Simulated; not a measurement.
Species: C$_{2}$H$_{4}$N, SMILES `C=C[NH+]` (charge 1, multiplicity 3).

Task: Give a relaxed geometry from PBE0-D3(BJ)/def2-TZVP.

Result: This is not unique; one that fits is the end point of this relaxation (other conformers can exist; outside a Z-matrix the atoms follow the SMILES, hydrogens last).
Z-matrix (Å, degrees):
```
C
N 1 1.2682
H 2 1.0171 1 152.44
H 1 1.0966 2 115.44 3 -179.94
C 1 1.4068 4 120.52 2 -180.00
H 5 1.0828 1 118.39 4 0.00
H 5 1.0829 6 120.21 1 -179.99
```
